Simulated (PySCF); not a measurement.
# Extrapolating along a basis family

System: BF, singlet, at a GFN2-xTB geometry. Level: DF-CAMB3LYP/cc-pVDZ run with PySCF. Sums are taken with unrounded values, so a last digit can differ.

The PySCF input:
```python
from pyscf import gto, scf, dft

mol = gto.M(
    atom='''
B    -0.000000   -0.000000   -0.799877
F     0.000000    0.000000    0.444376
''',
    basis='cc-pvdz',
    charge=0,
    spin=0,
    verbose=4,
)

mf = dft.RKS(mol)
mf.xc = 'camb3lyp'
mf = mf.density_fit(auxbasis='def2-universal-jkfit')
mf.kernel()
```

The same job in three bases:

```
basis    X  SCF energy (Eh)
-------  -  ---------------
cc-pVDZ  2      -124.621736
cc-pVTZ  3      -124.671611
cc-pVQZ  4      -124.682668
```

Task: Estimate the basis-set limit.

Result: For E(X) = E∞ + A exp(-bX) three points give E∞ = E3 - (E3 - E2)²/(E1 + E3 - 2 E2) = -124.682668 - (-0.011057)²/(0.038818) = -124.68582 Eh, so the largest basis still lies 3.1 mEh above this estimate. The second step gains 0.22 of the first. The exponential form is used since the steps shrink steadily here. These limits are estimates from the fitted forms, not computed values.
